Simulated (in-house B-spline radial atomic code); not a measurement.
Response and correlation along the 10-electron series, closed shell [He] 2s2 2p6; the second-order energy is extrapolated in partial waves. Computed with an all-electron radial atomic-structure program (B-spline basis): relativistic RPA and second-order many-body perturbation theory on Dirac-Hartree-Fock.

| ion | Z | dipole polarisability (bohr³) | quadrupole polarisability (bohr⁵) | ratio of RPA to uncoupled dipole | second order correlation energy (Eh) | C6 of two such ions (Eh bohr⁶) |
| --- | --- | --- | --- | --- | --- | --- |
| Bi73+ | 83 | 2.6059e-05 | 1.6971e-07 | 1.0033 | -0.46569 | 2.5694e-07 |
| Po74+ | 84 | 2.4631e-05 | 1.5552e-07 | 1.0033 | -0.46754 | 2.3574e-07 |
| At75+ | 85 | 2.3295e-05 | 1.4264e-07 | 1.0033 | -0.46943 | 2.1646e-07 |
| Rn76+ | 86 | 2.2044e-05 | 1.3093e-07 | 1.0033 | -0.47138 | 1.9892e-07 |
| Fr77+ | 87 | 2.0871e-05 | 1.2027e-07 | 1.0033 | -0.47341 | 1.8294e-07 |
| Ra78+ | 88 | 1.9772e-05 | 1.1057e-07 | 1.0033 | -0.4755 | 1.6838e-07 |
| Ac79+ | 89 | 1.874e-05 | 1.0172e-07 | 1.0034 | -0.4777 | 1.5508e-07 |
| Th80+ | 90 | 1.7772e-05 | 9.3652e-08 | 1.0034 | -0.48002 | 1.4295e-07 |
| Pa81+ | 91 | 1.6862e-05 | 8.6278e-08 | 1.0034 | -0.48229 | 1.3185e-07 |
| U82+ | 92 | 1.6007e-05 | 7.9549e-08 | 1.0034 | -0.48478 | 1.217e-07 |
| Np83+ | 93 | 1.5202e-05 | 7.3384e-08 | 1.0034 | -0.48721 | 1.124e-07 |
| Pu84+ | 94 | 1.4446e-05 | 6.7752e-08 | 1.0034 | -0.48991 | 1.0389e-07 |
| Am85+ | 95 | 1.3733e-05 | 6.2588e-08 | 1.0034 | -0.49263 | 9.6086e-08 |
| Cm86+ | 96 | 1.3062e-05 | 5.7851e-08 | 1.0034 | -0.49532 | 8.8921e-08 |

Q: How fast does the dipole polarisability fall along the series?

A: From 2.606e-05 to 1.306e-05 bohr³; a fit of its logarithm against log Z from Z = 83 to 96 has slope -4.75.

Run times: 14 timed runs behind this needed 0.5 to 2 s of wall time each (median 0.8 s), on one thread (processor not recorded).
